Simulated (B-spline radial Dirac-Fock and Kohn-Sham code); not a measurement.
## Internal conversion coefficients of Og at 11.4 keV

Z = 118 (oganesson), transition energy 11.4 keV. Model: a Dirac-Hartree-Slater potential of the neutral atom with a Latter tail (no hole, which puts coefficients of high multipoles low close above an edge), finite nucleus with surface currents. Program: an atomic code on a B-spline grid. The K shell is not open to conversion at this energy. Subshells that would emit electrons below 1 keV are left out.

| subshell | electron energy (keV) | E1 | E2 | M1 | M4 | M5 |
| --- | --- | --- | --- | --- | --- | --- |
| M3 | 2.83 | 2.45 | 471000 | 13.2 | 1.78e+12 | 1.52e+14 |
| M4 | 3.66 | 3.61 | 9300 | 2.80 | 6.87e+09 | 3.12e+11 |
| M5 | 4.24 | 4.52 | 2290 | 1.17 | 1.03e+12 | 6.68e+14 |
| total |  | 15.1 | 958000 | 4180 | 4.42e+12 | 1.43e+15 |

Question: For a pure E2 transition, what fraction of decays emits a photon?

Answer: 1/(1 + α) = 1.04e-06 with the total α = 958000; the total includes the outer subshells that are not listed.

Values without a named source are computed, but for edge energies of neutral atoms, which are taken from tables.
